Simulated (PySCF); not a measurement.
## MLi for M along the halogens

PBE0 with double-zeta basis sets in PySCF, for the lowest determinant that a PBE0 search found; no spin–orbit coupling. De refers to high-spin ground-configuration atoms. A positive dipole means M(−)Li(+).

| M | basis | state (unpaired electrons) | Re (Å) | ωe (cm⁻¹) | De (eV) | μ (D) |
| --- | --- | --- | --- | --- | --- | --- |
| F | cc-pVDZ | singlet (closed shell) | 1.578 | 982 | 5.56 | 6.15 |
| Br | cc-pVDZ/cc-pVDZ-PP | singlet (closed shell) | 2.211 | 548 | 4.14 | 7.10 |
| I | def2-SVP | singlet (closed shell) | 2.384 | 500 | 3.70 | 7.31 |
| At | cc-pVDZ/cc-pVDZ-PP | singlet (closed shell) | 2.501 | 464 | 3.38 | 6.89 |

The shortest bond is that of LiF (1.578 Å), the longest that of LiAt (2.501 Å). LiF is bound most strongly (5.56 eV) and LiAt least (3.38 eV).

The rows differ in basis set, which adds steps of its own.

Relativity is treated differently too: F no relativity; Br scalar-relativistic core potentials; I scalar-relativistic core potentials; At scalar-relativistic core potentials.

Down a group bonds as a rule get longer and wavenumbers fall, partly through the reduced mass; this series shows no clear exception.

Spin–orbit coupling is left out, which matters for elements this heavy, above all for dissociation energies.
